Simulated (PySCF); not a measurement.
H$_{3}$S (SMILES [SH3+]), charge +1, singlet, at a GFN2-xTB geometry.

Input for PySCF:
```python
from pyscf import gto, scf, dft

mol = gto.Mole()
mol.atom = '''
    S     0.008152   -0.006678    0.114753
    H    -0.525802    1.066360   -0.517771
    H     1.091325   -0.058028   -0.698085
    H    -0.695957   -0.901485   -0.620200
'''
mol.basis = '6-31g*'
mol.charge = 1
mol.spin = 0
mol.verbose = 4
mol.build()

mf = dft.RKS(mol)
mf.xc = 'pbe0'
mf.grids.atom_grid = (99, 590)
mf.grids.prune = None
mf.kernel()
```

Problem. What HOMO-LUMO gap does PBE0/6-31G* run with PySCF give?

Solution. 11.28 eV

Problem. What is the computed HOMO energy (PBE0/6-31G*)?

Solution. -18.22 eV

Problem. Give the Mulliken (on the basis functions themselves) charges in atom order at the level PBE0/6-31G*.

Solution. S1 0.13, H2 0.29, H3 0.29, H4 0.29
